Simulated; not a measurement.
`BrB1BC1` + `[NH2][Hf]([NH2])([F])[Cl]` → `NB1BC1` + `[NH2][Hf]([F])([Cl])[Br]`  (redistribution)

Isolated molecules relaxed with PBE0-D4/def2-TZVP; ΔE leaves out vibrations. CCSD(T)/CBS is the MP2 limit (def2-TZVPP, def2-QZVPP) plus CCSD(T) − MP2 in def2-TZVPP, frozen cores. DFT in def2-TZVPP. B3LYP here is the variant with VWN-RPA as its local correlation; programs differ in this. def2 core potentials past Kr. For Br, Hf outer-core shells are correlated without core-valence functions, which leaves a few kJ/mol of doubt a bond. Scalar relativity is left out up to krypton. Each species was taken in one conformer, which may not be the lowest. Close contacts that the SMILES don't draw, and that count in the energies: H···B 1.49 Å in `BrB1BC1`.

`BrB1BC1`:

```xyz
7

Br    0.985   -2.066   -1.378
B     0.406   -0.409   -0.650
B     0.083    1.058   -0.346
C    -0.376    0.083    0.657
H     0.016    2.232   -0.438
H    -0.908    0.132    1.604
H    -0.206   -1.031    0.551
```

`[NH2][Hf]([NH2])([F])[Cl]`:

```xyz
9

N     1.562    0.445    0.484
Hf   -0.388    0.574   -0.010
N    -0.934   -1.278   -0.607
F    -0.613    1.789   -1.467
Cl   -1.690    1.205    1.870
H     2.341    0.771   -0.071
H     1.912    0.121    1.376
H    -0.350   -2.102   -0.592
H    -1.839   -1.525   -0.984
```

`NB1BC1`:

Cartesian coordinates in Å:
```
N 0.762 1.218 -0.830
B 0.403 0.283 0.118
B 0.207 -0.794 1.223
C -0.810 -0.871 0.127
H 1.692 1.597 -0.871
H 0.128 1.612 -1.505
H 0.084 -1.039 2.376
H -0.604 -0.918 -0.948
H -1.861 -1.088 0.311
```

`[NH2][Hf]([F])([Cl])[Br]`:

```xyz
7

N     0.580   -1.096    0.289
Hf   -0.329    0.593   -0.273
F    -0.983    0.256   -2.013
Cl    1.236    2.340   -0.227
Br   -2.196    1.094    1.324
H     1.111   -1.229    1.139
H     0.582   -1.958   -0.240
```

```json
{"level": "revPBE-D4", "ΔE (kcal/mol)": "-30.4"}
{"level": "r2SCAN-D4", "ΔE (kcal/mol)": "-32.0"}
{"level": "B97M-V", "ΔE (kcal/mol)": "-32.5"}
{"level": "BHLYP-D4", "ΔE (kcal/mol)": "-35.7"}
{"level": "BLYP", "ΔE (kcal/mol)": "-32.6"}
{"level": "B3LYP", "ΔE (kcal/mol)": "-33.7"}
{"level": "MP2/def2-TZVPP", "ΔE (kcal/mol)": "-29.3"}
{"level": "CCSD/def2-TZVPP", "ΔE (kcal/mol)": "-32.2"}
```

(1) What does CCSD(T)/CBS give? (An estimate is asked.)

Largest T1 diagnostic among the species: 0.014.

## Answers

(1) Computed: -30.8 kcal/mol. The listed levels differ from it by 0.4, -1.2, -1.7, -4.9, -1.8, -2.9, 1.5, -1.4 kcal/mol.

Leaving LDA and LC-ωPBE aside and taking each functional with its dispersion term where it has one, the values spread over 5.3 kcal/mol, from BHLYP-D4 to revPBE-D4. In def2-TZVPP, CCSD(T) changes the Hartree–Fock value by +8.2 kcal/mol (the triples alone add +1.0 kcal/mol) and MP2 changes it by +10.0 kcal/mol. From r2SCAN to r2SCAN0 (25 % exact exchange), in def2-TZVPP and without D4, ΔE moves by −0.9 kcal/mol.

CCSD(T)/CBS has its own doubt, a few kJ/mol and more with outer-core shells, so smaller differences from it don't rank the levels.

Wall-clock times of runs on species here (7 to 9 atoms): revPBE-D4/def2-TZVPP single point (4 runs), 2 to 2.9 s each; PBE-D4/def2-TZVPP single point (4 runs), 2.5 to 3.5 s each; BHLYP-D4/def2-TZVPP single point (4 runs), 2.6 to 4.9 s each; B97M-V/def2-TZVPP single point (4 runs), 9.5 to 14 s each; PBE0-D4/def2-TZVP relaxation (4 runs), 22 to 59 s each; CCSD(T)/def2-TZVPP single point (4 runs), 53 s to 5.8 min each. They ran on 2 to 4 threads of Arm Neoverse V1 or Arm Neoverse V2. The hosts were shared, and the program was a development build.
